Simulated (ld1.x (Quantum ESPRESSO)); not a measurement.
# Building the PAW potential for zirconium (Wu–Cohen, fully relativistic).

ld1.x (Quantum ESPRESSO) 7.5 was run on this input:

```
&input
   title='Zr', zed=40., rel=2, dft='WC', iswitch=3,
   config='[Kr] 4d2 5s2 5p0', rel_dist='average',
   nld=5, rlderiv=3.50, eminld=-4.0, emaxld=5.0, deld=0.02
 /
 &inputp
   pseudotype=3, lpaw=.true., tm=.true., lloc=-1, rcloc=2.60,
   nlcc=.true., new_core_ps=.true., rcore=1.35,
   which_augfun='BG', rmatch_augfun=2.05,
   file_pseudopw='Zr.UPF', file_wfcaegen='ae.wfc', file_wfcncgen='nc.wfc', file_beta='beta', file_chi='chi', file_wfcusgen='us.wfc'
 /
6
5S  1  0   2.00   0.00  2.70  3.20  0.0
5S  1  0   0.00   3.20  2.70  3.20  0.0
4P  2  1   6.00   0.00  1.85  2.10  0.0
5P  3  1   0.00   0.00  1.85  2.10  0.0
4D  3  2   2.00   0.00  2.15  2.30  0.0
4D  3  2   0.00   2.55  2.15  2.30  0.0
 &test
   configts(1)='4p6 4d2 5s2 5p0'
 /
```

Command:

```bash
ld1.x < Zr.in > Zr.out
```

Resulting log (shortened: banner, matrices, multipoles, cross overlaps and the repeated all-electron block are left out):

```
Program LD1 v.7.5
     --------------------------- All-electron run ----------------------------

     Zr
     dirac relativistic calculation

     atomic number is 40.00
     dft =WC   lsd =0 sic =0 latt =0  beta=0.20 tr2=1.0E-14
     Exchange-correlation= WC
                           (   1   4  11   4   0   0   0)
     mesh =1225 r(mesh) = 100.59681 a.u. xmin = -7.00 dx = 0.01250
     1 Ry =  13.60569312 eV, c = 137.03599908

     n l j   nl                  e(Ry)          e(Ha)          e(eV)
     Spin orbit split results
     1 0 0.5 1S 1( 2.00)     -1309.3125      -654.6562    -17814.1038
     2 0 0.5 2S 1( 2.00)      -181.3796       -90.6898     -2467.7954
     2 1 0.5 2P 1( 2.00)      -166.0790       -83.0395     -2259.6202
     2 1 1.5 2P 1( 4.00)      -159.7676       -79.8838     -2173.7494
     3 0 0.5 3S 1( 2.00)       -29.7093       -14.8547      -404.2161
     3 1 0.5 3P 1( 2.00)       -24.0110       -12.0055      -326.6866
     3 1 1.5 3P 1( 4.00)       -23.0060       -11.5030      -313.0127
     4 0 0.5 4S 1( 2.00)        -4.0019        -2.0010       -54.4491
     4 1 0.5 4P 1( 2.00)        -2.4720        -1.2360       -33.6336
     4 1 1.5 4P 1( 4.00)        -2.3407        -1.1704       -31.8470
     3 2 1.5 3D 1( 4.00)       -12.9444        -6.4722      -176.1178
     3 2 2.5 3D 1( 6.00)       -12.7609        -6.3804      -173.6203
     4 2 1.5 4D 1( 0.80)        -0.2707        -0.1353        -3.6830
     4 2 2.5 4D 1( 1.20)        -0.2612        -0.1306        -3.5542
     5 0 0.5 5S 1( 2.00)        -0.3290        -0.1645        -4.4768
     5 1 0.5 5P 1( 0.00)        -0.1111        -0.0556        -1.5117
     5 1 1.5 5P 1( 0.00)        -0.1035        -0.0518        -1.4082
     Averaged results
     1 0     1S 1( 2.00)     -1309.3125      -654.6562    -17814.1038
     2 0     2S 1( 2.00)      -181.3796       -90.6898     -2467.7954
     2 1     2P 1( 6.00)      -161.8714       -80.9357     -2202.3730
     3 0     3S 1( 2.00)       -29.7093       -14.8547      -404.2161
     3 1     3P 1( 6.00)       -23.3410       -11.6705      -317.5706
     4 0     4S 1( 2.00)        -4.0019        -2.0010       -54.4491
     4 1     4P 1( 6.00)        -2.3845        -1.1922       -32.4425
     3 2     3D 1(10.00)       -12.8343        -6.4171      -174.6193
     4 2     4D 1( 2.00)        -0.2650        -0.1325        -3.6057
     5 0     5S 1( 2.00)        -0.3290        -0.1645        -4.4768
     5 1     5P 1( 0.00)        -0.1060        -0.0530        -1.4427

     final scf error:  6.9E-15 reached in  24 iterations

     Etot =   -7196.721943 Ry,   -3598.360971 Ha,  -97916.390247 eV

     Ekin =    7437.237508 Ry,    3718.618754 Ha,  101188.771215 eV
     Encl =  -17369.758702 Ry,   -8684.879351 Ha, -236327.606518 eV
     Eh   =    2962.755038 Ry,    1481.377519 Ha,   40310.335846 eV
     Exc  =    -226.955787 Ry,    -113.477893 Ha,   -3087.890790 eV

     normalization and overlap integrals

     s(1S/1S) =  1.000000  <r> =   0.0371  <r2> =    0.0019  r(max) =   0.0241
     s(2S/2S) =  1.000000  <r> =   0.1623  <r2> =    0.0311  r(max) =   0.1368
     s(2P/2P) =  1.000000  <r> =   0.1387  <r2> =    0.0236  r(max) =   0.1066
     s(2P/2P) =  1.000000  <r> =   0.1430  <r2> =    0.0250  r(max) =   0.1107
     s(3S/3S) =  1.000000  <r> =   0.4585  <r2> =    0.2412  r(max) =   0.4060
     s(3P/3P) =  1.000000  <r> =   0.4551  <r2> =    0.2417  r(max) =   0.3960
     s(3P/3P) =  1.000000  <r> =   0.4656  <r2> =    0.2527  r(max) =   0.4060
     s(4S/4S) =  1.000000  <r> =   1.2122  <r2> =    1.6680  r(max) =   1.0764
     s(4P/4P) =  1.000000  <r> =   1.3476  <r2> =    2.0866  r(max) =   1.1602
     s(4P/4P) =  1.000000  <r> =   1.3791  <r2> =    2.1862  r(max) =   1.1896
     s(3D/3D) =  1.000000  <r> =   0.4506  <r2> =    0.2458  r(max) =   0.3451
     s(3D/3D) =  1.000000  <r> =   0.4542  <r2> =    0.2495  r(max) =   0.3495
     s(4D/4D) =  1.000000  <r> =   2.2820  <r2> =    6.5192  r(max) =   1.5859
     s(4D/4D) =  1.000000  <r> =   2.3108  <r2> =    6.6914  r(max) =   1.6058
     s(5S/5S) =  1.000000  <r> =   3.6960  <r2> =   15.5870  r(max) =   3.1538
     s(5P/5P) =  1.000000  <r> =   5.0068  <r2> =   29.2477  r(max) =   4.0496
     s(5P/5P) =  1.000000  <r> =   5.1413  <r2> =   30.8580  r(max) =   4.1005

     ------------------------ End of All-electron run ------------------------

     --------------------- Generating PAW atomic setup --------------------

      Generating local potential from pseudized AE potential:
      Matching radius rcloc =   2.6000

      Local pseudo, rcloc= 2.615 Estimated cut-off energy=     3.58 Ry

      Computing core charge for nlcc:

       r > 1.36 : true rho core
      Core charge pseudized with two Bessel functions
      Integrated core pseudo-charge :   3.96

     Fully relativistic calculation: |psi|^2

     Wfc 5S LC norm =  0.99997196 SC norm =  0.00002642 missing  0.00000162
     Speed at rcutus      0.371 a.u.,  v/c =  0.002710,  (v/c)^2 =  0.00000735

     Wfc 4P LC norm =  0.99980668 SC norm =  0.00019331 missing  0.00000001
     Speed at rcutus      0.353 a.u.,  v/c =  0.002579,  (v/c)^2 = -0.00000665

     Wfc 4P LC norm =  0.99981419 SC norm =  0.00018579 missing  0.00000002
     Speed at rcutus      0.326 a.u.,  v/c =  0.002379,  (v/c)^2 = -0.00000566

     Wfc 5P LC norm =  0.99998482 SC norm =  0.00001504 missing  0.00000014
     Speed at rcutus      0.229 a.u.,  v/c =  0.001672,  (v/c)^2 =  0.00000279

     Wfc 5P LC norm =  0.99998554 SC norm =  0.00001196 missing  0.00000250
     Speed at rcutus      0.201 a.u.,  v/c =  0.001466,  (v/c)^2 =  0.00000215

     Wfc 4D LC norm =  0.99992211 SC norm =  0.00007787 missing  0.00000002
     Speed at rcutus      0.644 a.u.,  v/c =  0.004700,  (v/c)^2 =  0.00002209

     Wfc 4D LC norm =  0.99992377 SC norm =  0.00007480 missing  0.00000143
     Speed at rcutus      0.647 a.u.,  v/c =  0.004724,  (v/c)^2 =  0.00002232
      Wfc-us  5S rcutus= 3.194  Estimated cut-off energy=     4.38 Ry
      Wfc-us  5S rcutus= 3.194  Estimated cut-off energy=    11.08 Ry
      Wfc-us  4P rcutus= 2.088  Estimated cut-off energy=    19.42 Ry
      Wfc-us  4P rcutus= 2.088  Estimated cut-off energy=    19.34 Ry
      Wfc-us  5P rcutus= 2.088  Estimated cut-off energy=    35.76 Ry
      Wfc-us  5P rcutus= 2.088  Estimated cut-off energy=    35.32 Ry
      Wfc-us  4D rcutus= 2.307  Estimated cut-off energy=    21.47 Ry
      Wfc-us  4D rcutus= 2.307  Estimated cut-off energy=    21.45 Ry
      Wfc-us  4D rcutus= 2.307  Estimated cut-off energy=    40.13 Ry
      Wfc-us  4D rcutus= 2.307  Estimated cut-off energy=    40.05 Ry

     Required augmentation: BG   radius:    2.050000
     Message from routine us2paw:
     WARNING: using Bloechl style augmentation functions is not a good idea, as analytical overlap are not implemented in pwscf: use BESSEL or GAUSS instead.
     Message from routine us2paw:
     WARNING: using Bloechl style augmentation functions is not a good idea, as analytical overlap are not implemented in pwscf: use BESSEL or GAUSS instead.
     Message from routine us2paw:
     WARNING: using Bloechl style augmentation functions is not a good idea, as analytical overlap are not implemented in pwscf: use BESSEL or GAUSS instead.
     Message from routine us2paw:
     WARNING: using Bloechl style augmentation functions is not a good idea, as analytical overlap are not implemented in pwscf: use BESSEL or GAUSS instead.
     [... 1 repeated lines left out ...]
     WARNING: using Bloechl style augmentation functions is not a good idea, as analytical overlap are not implemented in pwscf: use BESSEL or GAUSS instead.
     [... 1 repeated lines left out ...]
     WARNING: using Bloechl style augmentation functions is not a good idea, as analytical overlap are not implemented in pwscf: use BESSEL or GAUSS instead.
     [... 1 repeated lines left out ...]
     WARNING: using Bloechl style augmentation functions is not a good idea, as analytical overlap are not implemented in pwscf: use BESSEL or GAUSS instead.
     [... 1 repeated lines left out ...]
     WARNING: using Bloechl style augmentation functions is not a good idea, as analytical overlap are not implemented in pwscf: use BESSEL or GAUSS instead.
     [... 1 repeated lines left out ...]
     WARNING: using Bloechl style augmentation functions is not a good idea, as analytical overlap are not implemented in pwscf: use BESSEL or GAUSS instead.
     [... 1 repeated lines left out ...]
     WARNING: using Bloechl style augmentation functions is not a good idea, as analytical overlap are not implemented in pwscf: use BESSEL or GAUSS instead.
     [... 1 repeated lines left out ...]
     WARNING: using Bloechl style augmentation functions is not a good idea, as analytical overlap are not implemented in pwscf: use BESSEL or GAUSS instead.
     [... 1 repeated lines left out ...]
     WARNING: using Bloechl style augmentation functions is not a good idea, as analytical overlap are not implemented in pwscf: use BESSEL or GAUSS instead.
     [... 1 repeated lines left out ...]
     WARNING: using Bloechl style augmentation functions is not a good idea, as analytical overlap are not implemented in pwscf: use BESSEL or GAUSS instead.
     [... 1 repeated lines left out ...]
     WARNING: using Bloechl style augmentation functions is not a good idea, as analytical overlap are not implemented in pwscf: use BESSEL or GAUSS instead.
     [... 1 repeated lines left out ...]
     WARNING: using Bloechl style augmentation functions is not a good idea, as analytical overlap are not implemented in pwscf: use BESSEL or GAUSS instead.
     [... 1 repeated lines left out ...]
     WARNING: using Bloechl style augmentation functions is not a good idea, as analytical overlap are not implemented in pwscf: use BESSEL or GAUSS instead.
     [... 1 repeated lines left out ...]
     WARNING: using Bloechl style augmentation functions is not a good idea, as analytical overlap are not implemented in pwscf: use BESSEL or GAUSS instead.
     [... 1 repeated lines left out ...]
     WARNING: using Bloechl style augmentation functions is not a good idea, as analytical overlap are not implemented in pwscf: use BESSEL or GAUSS instead.
     [... 1 repeated lines left out ...]
     WARNING: using Bloechl style augmentation functions is not a good idea, as analytical overlap are not implemented in pwscf: use BESSEL or GAUSS instead.
     [... 1 repeated lines left out ...]
     WARNING: using Bloechl style augmentation functions is not a good idea, as analytical overlap are not implemented in pwscf: use BESSEL or GAUSS instead.
     [... 1 repeated lines left out ...]
     WARNING: using Bloechl style augmentation functions is not a good idea, as analytical overlap are not implemented in pwscf: use BESSEL or GAUSS instead.
     [... 1 repeated lines left out ...]
     WARNING: using Bloechl style augmentation functions is not a good idea, as analytical overlap are not implemented in pwscf: use BESSEL or GAUSS instead.
     [... 1 repeated lines left out ...]
     WARNING: using Bloechl style augmentation functions is not a good idea, as analytical overlap are not implemented in pwscf: use BESSEL or GAUSS instead.
     [... 1 repeated lines left out ...]
     WARNING: using Bloechl style augmentation functions is not a good idea, as analytical overlap are not implemented in pwscf: use BESSEL or GAUSS instead.
     [... 1 repeated lines left out ...]
     WARNING: using Bloechl style augmentation functions is not a good idea, as analytical overlap are not implemented in pwscf: use BESSEL or GAUSS instead.
     [... 1 repeated lines left out ...]
     WARNING: using Bloechl style augmentation functions is not a good idea, as analytical overlap are not implemented in pwscf: use BESSEL or GAUSS instead.
     Gaussians generated with zeta:     7.362619

     Estimated PAW energy = -275.773199 Ryd

     ------------------- End of pseudopotential generation -------------------

     Computing logarithmic derivative in   3.50745
     Computing logarithmic derivative in   3.50745
     Computing the partial wave expansion
     R is outside the sphere for l=    0 j= 0.50
     R is outside the sphere for l=    0 j= 0.50
     R is outside the sphere for l=    1 j= 0.50
     R is outside the sphere for l=    1 j= 0.50
     R is outside the sphere for l=    1 j= 1.50
     R is outside the sphere for l=    1 j= 1.50
     R is outside the sphere for l=    2 j= 1.50
     R is outside the sphere for l=    2 j= 1.50
     R is outside the sphere for l=    2 j= 2.50
     R is outside the sphere for l=    2 j= 2.50

     ---------------------- Testing the pseudopotential ----------------------

     Zr
     dirac relativistic calculation

     atomic number is 40.00   valence charge is 10.00
     dft = SLA  PW   WCX  PBC   lsd =0 sic =0 latt =0  beta=0.20 tr2=1.0E-14
     mesh =1225 r(mesh) = 100.59681 xmin = -7.00 dx = 0.01250

     n l  j  nl             e AE (Ry)       e PS (Ry)    De AE-PS (Ry)
     2 1 0.5 4P   1( 2.00)       -2.47202       -2.47202        0.00000
     2 1 1.5 4P   1( 4.00)       -2.34071       -2.34071        0.00000
     3 2 1.5 4D   1( 0.80)       -0.27070       -0.27070       -0.00000
     3 2 2.5 4D   1( 1.20)       -0.26123       -0.26123        0.00000
     1 0 0.5 5S   1( 2.00)       -0.32904       -0.32904        0.00000
     3 1 0.5 5P   1( 0.00)       -0.11111       -0.11110       -0.00000
     3 1 1.5 5P   1( 0.00)       -0.10350       -0.10350       -0.00000

     eps = 3.4E-17  iter =  6

     Etot =   -7196.721943 Ry,   -3598.360971 Ha,  -97916.390247 eV
     Etotps =  -275.773197 Ry,    -137.886599 Ha,   -3752.085494 eV

     Ekin =     102.021247 Ry,      51.010623 Ha,    1388.069773 eV
     Encl =    -198.566071 Ry,     -99.283036 Ha,   -2701.629027 eV
     Ehrt =      47.727416 Ry,      23.863708 Ha,     649.364579 eV
     Ecxc =    -226.955789 Ry,    -113.477895 Ha,   -3087.890819 eV
     (Ecc =      -4.616869 Ry,      -2.308435 Ha,     -62.815707 eV)

     ---------------------- End of pseudopotential test ----------------------
```

Generation and configuration tests took about 2.6 s on one core of a shared server CPU.

Transferability test of the new file with ld1.x, input:

```
&input
   title='Zr', zed=40., rel=2, dft='WC', iswitch=2,
   config='[Kr] 4d2 5s2 5p0', rel_dist='average'
 /
 &test
   file_pseudo='Zr.UPF', nconf=8,
   configts(1)='4p6 4d2 5s2 5p0',
   configts(2)='4p6 4d2 5s1 5p0',
   configts(3)='4p6 4d2 5s0 5p0',
   configts(4)='4p6 4d1 5s0 5p0',
   configts(5)='4p6 4d2 5s0 5p2',
   configts(6)='4p6 4d2 5s1.5 5p0',
   configts(7)='4p6 4d0 5s0 5p0',
   configts(8)='4p6 4d3 5s0 5p0'
 /
```

```bash
ld1.x < Zr.test.in > Zr.test.out
```

Pseudopotential blocks of its output, shortened (energy terms left out):

```
     ---------------------- Testing the pseudopotential ----------------------

     n l  j  nl             e AE (Ry)       e PS (Ry)    De AE-PS (Ry)
     2 1 0.5 4P   1( 2.00)       -2.47202       -2.47202        0.00000
     2 1 1.5 4P   1( 4.00)       -2.34071       -2.34071        0.00000
     3 2 1.5 4D   1( 0.80)       -0.27070       -0.27070       -0.00000
     3 2 2.5 4D   1( 1.20)       -0.26123       -0.26123        0.00000
     1 0 0.5 5S   1( 2.00)       -0.32904       -0.32904        0.00000
     3 1 0.5 5P   1( 0.00)       -0.11111       -0.11110       -0.00000
     3 1 1.5 5P   1( 0.00)       -0.10350       -0.10350       -0.00000

     eps = 3.1E-17  iter =  6

     Etot =   -7196.721943 Ry,   -3598.360971 Ha,  -97916.390247 eV
     Etotps =  -275.773197 Ry,    -137.886599 Ha,   -3752.085494 eV

     ---------------------- End of pseudopotential test ----------------------

          ---------------------- Testing the pseudopotential ----------------------

     n l  j  nl             e AE (Ry)       e PS (Ry)    De AE-PS (Ry)
     2 1 0.5 4P   1( 2.00)       -2.96483       -2.96975        0.00492
     2 1 1.5 4P   1( 4.00)       -2.83354       -2.83805        0.00451
     3 2 1.5 4D   1( 0.80)       -0.74150       -0.74371        0.00221
     3 2 2.5 4D   1( 1.20)       -0.73110       -0.73324        0.00213
     1 0 0.5 5S   1( 1.00)       -0.73297       -0.73208       -0.00089
     3 1 0.5 5P   1( 0.00)       -0.46530       -0.46490       -0.00040
     3 1 1.5 5P   1( 0.00)       -0.45309       -0.45280       -0.00030

     eps = 6.0E-15  iter = 14

     Etot =   -7196.194035 Ry,   -3598.097017 Ha,  -97909.207693 eV
     Etotps =  -275.245793 Ry,    -137.622897 Ha,   -3744.909794 eV
     dEtot_ae =       0.527908 Ry
     dEtot_ps =       0.527404 Ry,   Delta E=       0.000504 Ry

     ---------------------- End of pseudopotential test ----------------------

          ---------------------- Testing the pseudopotential ----------------------

     n l  j  nl             e AE (Ry)       e PS (Ry)    De AE-PS (Ry)
     2 1 0.5 4P   1( 2.00)       -3.53557       -3.53883        0.00326
     2 1 1.5 4P   1( 4.00)       -3.40383       -3.40675        0.00292
     3 2 1.5 4D   1( 0.80)       -1.27480       -1.27603        0.00122
     3 2 2.5 4D   1( 1.20)       -1.26325       -1.26442        0.00117
     1 0 0.5 5S   1( 0.00)       -1.16596       -1.16511       -0.00086
     3 1 0.5 5P   1( 0.00)       -0.85486       -0.85410       -0.00076
     3 1 1.5 5P   1( 0.00)       -0.83846       -0.83783       -0.00063

     eps = 8.3E-15  iter =  9

     Etot =   -7195.248229 Ry,   -3597.624115 Ha,  -97896.339353 eV
     Etotps =  -274.300887 Ry,    -137.150444 Ha,   -3732.053695 eV
     dEtot_ae =       1.473713 Ry
     dEtot_ps =       1.472310 Ry,   Delta E=       0.001403 Ry

     ---------------------- End of pseudopotential test ----------------------

          ---------------------- Testing the pseudopotential ----------------------

     n l  j  nl             e AE (Ry)       e PS (Ry)    De AE-PS (Ry)
     2 1 0.5 4P   1( 2.00)       -4.44075       -4.45098        0.01022  !
     2 1 1.5 4P   1( 4.00)       -4.30440       -4.31417        0.00977  !
     3 2 1.5 4D   1( 0.40)       -2.07764       -2.08369        0.00605  !
     3 2 2.5 4D   1( 0.60)       -2.06373       -2.06969        0.00596  !
     1 0 0.5 5S   1( 0.00)       -1.77183       -1.78782        0.01599  !
     3 1 0.5 5P   1( 0.00)       -1.39723       -1.39798        0.00076
     3 1 1.5 5P   1( 0.00)       -1.37409       -1.37486        0.00077

     eps = 8.7E-15  iter =  9

     Etot =   -7193.588866 Ry,   -3596.794433 Ha,  -97873.762560 eV
     Etotps =  -272.638217 Ry,    -136.319109 Ha,   -3709.431916 eV
     dEtot_ae =       3.133077 Ry
     dEtot_ps =       3.134980 Ry,   Delta E=      -0.001903 Ry

     ---------------------- End of pseudopotential test ----------------------

          ---------------------- Testing the pseudopotential ----------------------

     n l  j  nl             e AE (Ry)       e PS (Ry)    De AE-PS (Ry)
     2 1 0.5 4P   1( 2.00)       -2.64755       -2.65058        0.00303
     2 1 1.5 4P   1( 4.00)       -2.51594       -2.51870        0.00276
     3 2 1.5 4D   1( 0.80)       -0.41783       -0.41901        0.00118
     3 2 2.5 4D   1( 1.20)       -0.40749       -0.40863        0.00114
     1 0 0.5 5S   1( 0.00)       -0.42543       -0.42500       -0.00043
     3 1 0.5 5P   1( 0.67)       -0.19262       -0.19251       -0.00011
     3 1 1.5 5P   1( 1.33)       -0.18376       -0.18370       -0.00005

     eps = 1.1E-15  iter = 13

     Etot =   -7196.258944 Ry,   -3598.129472 Ha,  -97910.090830 eV
     Etotps =  -275.310993 Ry,    -137.655497 Ha,   -3745.796888 eV
     dEtot_ae =       0.462999 Ry
     dEtot_ps =       0.462204 Ry,   Delta E=       0.000795 Ry

     ---------------------- End of pseudopotential test ----------------------

          ---------------------- Testing the pseudopotential ----------------------

     n l  j  nl             e AE (Ry)       e PS (Ry)    De AE-PS (Ry)
     2 1 0.5 4P   1( 2.00)       -2.70759       -2.71093        0.00334
     2 1 1.5 4P   1( 4.00)       -2.57632       -2.57940        0.00308
     3 2 1.5 4D   1( 0.80)       -0.49706       -0.49857        0.00151
     3 2 2.5 4D   1( 1.20)       -0.48716       -0.48862        0.00146
     1 0 0.5 5S   1( 1.50)       -0.52636       -0.52583       -0.00053
     3 1 0.5 5P   1( 0.00)       -0.28264       -0.28249       -0.00015
     3 1 1.5 5P   1( 0.00)       -0.27265       -0.27256       -0.00009

     eps = 3.8E-15  iter = 16

     Etot =   -7196.508593 Ry,   -3598.254296 Ha,  -97913.487467 eV
     Etotps =  -275.559987 Ry,    -137.779994 Ha,   -3749.184622 eV
     dEtot_ae =       0.213350 Ry
     dEtot_ps =       0.213210 Ry,   Delta E=       0.000140 Ry

     ---------------------- End of pseudopotential test ----------------------
```

The test run then stopped with an error in new_paw_hamiltonian: “negative rho”.
